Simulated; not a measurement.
The same atomization along the group O, S, Se, Te.

Isolated molecules relaxed with PBE0-D4/def2-TZVP; ΔE leaves out vibrations. CCSD(T)/CBS is the MP2 limit (def2-TZVPP, def2-QZVPP) plus CCSD(T) − MP2 in def2-TZVPP, frozen cores. This one scheme is used for every species, atoms too. For atomizations the MP2-based limit and the directly extrapolated one differ by several kJ/mol either way, and by 10 to 25 for some Ge, Se and Sn compounds, so smaller differences from it don't rank the levels. Functionals use def2-TZVPP. No spin–orbit coupling; open shells (•) take unrestricted orbitals. Spin–orbit coupling would lower the free atoms: a little for C, O, S, Si; clearly for Se; strongly for Te. def2 core potentials past Kr. Bonds to Se, Te are less sure, by a few kJ/mol each and by 10 to 20 or more in all where they break to atoms, as the def2 sets lack core-valence functions. Scalar relativity is left out up to krypton. Each species was taken in one conformer, which may not be the lowest.

```tsv
reaction	r2SCAN-D4 (kcal/mol)	HF/CBS(def2) (kcal/mol)	PBE0-D4 (kcal/mol)
`C=C(O)[SiH3]` → 2 C• + 6 H• + Si• + O•	876.5	637.5	873.6
`C=C([SiH3])S` → 2 C• + 6 H• + Si• + S•	836.4	615.6	834.8
`C=C([SiH3])[SeH]` → 2 C• + 6 H• + Si• + Se•	818.2	598.3	816.1
`C=C([SiH3])[TeH]` → 2 C• + 6 H• + Si• + Te•	797.1	581.2	796.5
```

(1) Give the CCSD(T)/CBS values in the same order. (Best estimate.)

Largest T1 diagnostic: 0.013, for `C=C(O)[SiH3]`.

Answers

(1) Computed: 875.2, 834.0, 817.8, 800.9 kcal/mol.

Wall-clock times of runs on species here (10 atoms): PBE0-D4/def2-TZVPP single point (4 runs), 2.7 to 6 s each; MP2/def2-QZVPP single point (4 runs), 16 to 37 s each; PBE0-D4/def2-TZVP relaxation (4 runs), 28 to 52 s each; CCSD(T)/def2-TZVPP single point (4 runs), 84 s to 2.8 min each. They ran on 2 to 4 threads of Arm Neoverse V1 or Arm Neoverse V2. The hosts were shared, so the times are rough. The program was a development build.
